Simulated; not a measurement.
Input (wB97X-V/def2-TZVPD):

Input:
```yaml
crystal:
  periodic: [false, false, false]
  atoms:
    - {symbol: Ag, position_ang: [-0.00000000, -0.00000000, -0.66703697]}
    - {symbol: Cl, position_ang: [0.00000000, 0.00000000, 1.84416103]}
basis:
  gaussian:
    orbitals: def2-TZVPD
hamiltonian:
  xc: {name: wB97X-V}
total_charge: -1
magnetization: {spin_polarized: true, initial_magnetization: 1}
output: {forces: true}
```

End of the output:

```
integrals: 0.07 GiB planned
135 factors; integrals over basis functions are off by at most 6.5e-5 eV
mean field: 0.47 GiB planned
mean field evaluation 1: about -16521.5164 eV, gradient 1.3e1 eV
mean field evaluation 2: about -16521.8326 eV, gradient 1.3e1 eV
mean field evaluation 4: about -16522.3712 eV, gradient 9.3e-1 eV
mean field evaluation 8: about -16522.4104 eV, gradient 6.5e-2 eV
mean field evaluation 16: about -16522.4457 eV, gradient 3.5e-4 eV
mean field -16522.44573782 eV, -607.1886815488 hartree, gradient 3.8e-5 eV, S^2 0.752123; 0 other end points of the search recorded, 0 dependent functions left out
the calculation of the forces begins
reference -16522.44573776 eV, -607.1886815469 hartree; 19, 18 occupied and 67, 68 virtual orbitals, 647 factors
Total energy: -16522.44573776 eV, -607.1886815469 hartree
Atom 0 at    -0.000000    -0.000000    -0.667037 Å, force     0.000000    -0.000000     0.128136 eV/Å
Atom 1 at     0.000000     0.000000     1.844161 Å, force    -0.000000     0.000000    -0.128136 eV/Å
Dipole moment:    -0.000000     0.000000    -0.540391 e Å
```
